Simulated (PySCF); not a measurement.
Computed structure and properties of [Dy(CH3)3]−

System: [Dy(CH3)3]− (singlet in the valence; each metal's 4f electrons, 10 of them, lie in its core potential, out of spins and levels); start: displaced along the imaginary mode (C3). Method: PySCF 2.14.0, RKS PBE0, Dy lcecp-0-SVP with ECP56, C def2-SVP, H def2-SVP; non-relativistic Hamiltonian with scalar-relativistic core potentials where named; density fitting; no spin-orbit coupling.

Input of the relaxation:

```python
mol = gto.M(atom='''
Dy     0.00000     0.00000    -0.00120
C      2.67030    -0.00474     0.00269
H      3.13091     0.72201    -0.74604
H      3.11017     0.29858     1.01114
H      3.12811    -1.01900    -0.23227
C     -1.33104     2.31491     0.00269
H     -2.19074     2.35044    -0.74604
H     -1.81367     2.54419     1.01114
H     -0.68158     3.21852    -0.23227
C     -1.33925    -2.31018     0.00269
H     -0.94017    -3.07245    -0.74604
H     -1.29650    -2.84278     1.01114
H     -2.44653    -2.19952    -0.23227''',
    basis={'Dy': 'lcecp-0-SVP', 'C': 'def2-SVP', 'H': 'def2-SVP'},
    ecp={'Dy': 'lcecp-0-SVP'},
    charge=-1, spin=0)
mf = dft.RKS(mol, xc='PBE0')
mf.grids.atom_grid = (50, 194)  # f atoms: unpruned, at least (60, 302)
mf = mf.density_fit()  # fitting sets: Dy AutoAux, C def2-universal-JKFIT, H def2-universal-JKFIT
mf.conv_tol = 1e-08; mf.max_cycle = 55
mf.kernel(dm0)  # dm0: converged density of the start geometry
# quasi-Newton relaxation in Cartesian coordinates to a largest gradient under 0.00045 Eh/bohr, steps kept in the point group
```

Run from Python with OMP_NUM_THREADS=2; the lines above give its settings. Where DIIS fails, smearing, a level shift and second-order steps follow.
It took 50 s on 2 threads of Arm Neoverse V1, with other jobs on the host, from the converged density of the start.

Course of the relaxation:

```csv
step,energy above end (eV),largest force component within the symmetry (eV/Å)
0,0.0998,0.739
1,0.0005,0.041
2,0.0001,0.020
3,0.0000,0.006
4,0.0000,0.006
```

Relaxed geometry (C3):

```xyz
13

Dy    0.0000    0.0000   -0.0066
C     2.6711   -0.0040    0.0030
H     3.1314    0.7014   -0.7249
H     3.1088    0.2903    0.9841
H     3.1308   -0.9916   -0.2249
C    -1.3321    2.3153    0.0030
H    -2.1731    2.3612   -0.7249
H    -1.8058    2.5472    0.9841
H    -0.7067    3.2072   -0.2249
C    -1.3391   -2.3112    0.0030
H    -0.9583   -3.0626   -0.7249
H    -1.3030   -2.8375    0.9841
H    -2.4241   -2.2156   -0.2249
```

| contact | Å |
| --- | --- |
| Dy1–C2 (CH3) | 2.671 |
| Dy1–C6 (CH3) | 2.671 |
| Dy1–C10 (CH3) | 2.671 |

On the finer grid (75, 302):

- HOMO: not given (4f levels lie in the core)
- LUMO: not given (4f levels lie in the core)
- Dipole about the centre of mass: 0.02 D
- Set of Mulliken populations of Dy1 outside the core potential: s 2.44, p 6.29, d 0.60, f 0.01
- D3(BJ) dispersion energy (not in the energies): -0.177 eV

```
atom  Mulliken (e)  Löwdin (e)  spin (e)
 Dy1          0.66        0.48      0.00
  C2         -0.53       -0.50      0.00
  H3         -0.01        0.00      0.00
  H4         -0.01        0.00      0.00
  H5         -0.01        0.00      0.00
  C6         -0.53       -0.50      0.00
  H7         -0.01        0.00      0.00
  H8         -0.01        0.00      0.00
  H9         -0.01        0.00      0.00
 C10         -0.53       -0.50      0.00
 H11         -0.01        0.00      0.00
 H12         -0.01        0.00      0.00
 H13         -0.01        0.00      0.00
```

The 4f levels lie in the core potential and are missing. Their spin isn't counted.

On the grid (50, 194), as all that follows. Harmonic modes: 3 unstable but soft, so probably a saddle point, though modes this soft are near the noise (counted below −25 cm⁻¹); lowest -37 cm⁻¹ (negative: unstable), highest 3023 cm⁻¹, zero-point energy 2.580 eV.

Taking off one CH3 (charge -1, singlet; the rest: singlet) in vacuum, both parts rigid, costs 3.67 eV; the small basis without counterpoise inflates it.

Rigid scan of CH3 along the line from its metal:

(distance to C2 (Å), energy (eV)): (2.37, 0.275), (2.47, 0.108), (2.57, 0.024), (2.67, 0.000), (2.77, 0.020), (2.87, 0.071), (3.07, 0.231), (3.37, 0.533), (3.77, 0.938), (4.27, 1.373)

One start shape was tried, so this needn't be the lowest isomer.

An lcecp potential fixes the number of 4f electrons, so in runs with it no electron can move into or out of that shell; real Dy(II) is rare or takes another configuration.
